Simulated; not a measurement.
Computed order of ionisation of actinium. At each step one electron was removed from each of the four highest sub-shells of the ion before, moves of one valence electron (up to charge 6) and the configuration listed by NIST were tried, and the lowest configuration was kept. Calculated with a radial shooting solver on a logarithmic mesh with Libxc functionals: scalar-relativistic Kohn-Sham, r2SCAN, spin-polarised, spherical densities, finite nucleus; meta-GGA in the generalised Kohn-Sham scheme; Fermi nuclear charge, rms radius of each element as measured or else 0.836 A^(1/3) + 0.57 fm. Open shells are filled with parallel spins first.

Ac: lowest configuration found [Rn] 6d1 7s2; NIST configuration same; margin to the next tried (eV) 0.601; IE (eV) 5.144; NIST IE (eV) 5.380; kind exp.
Ac+: lowest configuration found [Rn] 7s2; NIST configuration same; margin to the next tried (eV) 0.351; IE (eV) 11.323; NIST IE (eV) 11.75; kind semi-emp.
Ac2+: lowest configuration found [Rn] 7s1; NIST configuration same; margin to the next tried (eV) 0.494; IE (eV) 17.254; NIST IE (eV) 17.44; kind semi-emp.
Ac3+: lowest configuration found [Rn]; NIST configuration same; margin to the next tried (eV) 22.021; IE (eV) 46.975; NIST IE (eV) 45; kind semi-emp.
Ac4+: lowest configuration found [Hg] 6p5; NIST configuration same; margin to the next tried (eV) 22.003; IE (eV) 57.626; NIST IE (eV) 55; kind theory
Ac5+: lowest configuration found [Hg] 6p4; NIST configuration same; margin to the next tried (eV) 22.882; IE (eV) 68.213; NIST IE (eV) 67; kind theory
Ac6+: lowest configuration found [Hg] 6p3; NIST configuration same; margin to the next tried (eV) 23.937; IE (eV) 84.159; NIST IE (eV) 79; kind theory
Ac7+: lowest configuration found [Hg] 6p2; NIST configuration same; margin to the next tried (eV) 19.630; IE (eV) 96.085; NIST IE (eV) 99; kind theory
Ac8+: lowest configuration found [Hg] 6p1; NIST configuration same; margin to the next tried (eV) 21.695; IE (eV) 107.80; NIST IE (eV) 114; kind theory
Ac9+: lowest configuration found [Hg]; NIST configuration same; margin to the next tried (eV) 24.356; IE (eV) 146.84; NIST IE (eV) 144; kind theory
Ac10+: lowest configuration found [Xe] 4f14 5d10 6s1; NIST configuration same; margin to the next tried (eV) 54.187; IE (eV) 162.93; NIST IE (eV) 161; kind theory
Ac11+: lowest configuration found [Xe] 4f14 5d10; NIST configuration same; margin to the next tried (eV) 55.641; IE (eV) 237.17; NIST IE (eV) 233; kind theory
Ac12+: lowest configuration found [Xe] 4f14 5d9; NIST configuration same; margin to the next tried (eV) 100.57; IE (eV) 260.07; NIST IE (eV) 255; kind theory
Ac13+: lowest configuration found [Xe] 4f14 5d8; NIST configuration same; margin to the next tried (eV) 101.91; IE (eV) 283.36; NIST IE (eV) 279; kind theory

Reference values: NIST Atomic Spectra Database (exp. = measured, semi-emp. = semi-empirical, theory = theoretical value adopted there). Open shells are spherical and high-spin; term and fine-structure splittings are not resolved. Spin-orbit splitting is averaged out at the scalar-relativistic level.

Beside tabulated values, note that scalar-relativistic runs lack spin-orbit coupling.

Cost: 15 timed runs behind this needed 0.3 to 5.5 s of wall time each (median 0.34 s), on one thread (processor not recorded).
